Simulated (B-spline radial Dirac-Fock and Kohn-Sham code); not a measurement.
# X-ray form factors of neptunium in several charge states

These are calculated numbers from a B-spline atomic structure program; the model is Dirac-Fock densities.

Configurations: Np¹²⁺ [Xe] 4f14 5d10 6s2 6p1; Np¹⁴⁺ [Xe] 4f14 5d10 6s1; Np²⁰⁺ [Xe] 4f14 5d5; Np²⁴⁺ [Xe] 4f14 5d1; Np²⁷⁺ [Kr] 4d10 4f14 5s2 5p4; Np²⁸⁺ [Kr] 4d10 4f14 5s2 5p3. The first column is f₀ of Np¹²⁺, the others are differences from it.

```tsv
s (Å⁻¹)	Np¹²⁺	Δ Np¹⁴⁺	Δ Np²⁰⁺	Δ Np²⁴⁺	Δ Np²⁷⁺	Δ Np²⁸⁺
0	81.000	-2.000	-8.000	-12.000	-15.000	-16.000
0.1	79.349	-1.695	-7.244	-11.028	-13.896	-14.857
0.2	74.906	-0.984	-5.353	-8.542	-11.043	-11.893
0.3	68.861	-0.289	-3.155	-5.515	-7.486	-8.173
0.4	62.418	+0.104	-1.366	-2.844	-4.219	-4.718
0.5	56.353	+0.180	-0.267	-0.971	-1.779	-2.093
0.7	46.348	-0.017	+0.350	+0.540	+0.525	+0.490
0.9	38.927	-0.073	+0.181	+0.473	+0.711	+0.788
1.1	33.252	-0.009	-0.007	+0.069	+0.224	+0.291
1.4	26.632	+0.028	-0.102	-0.235	-0.291	-0.299
```
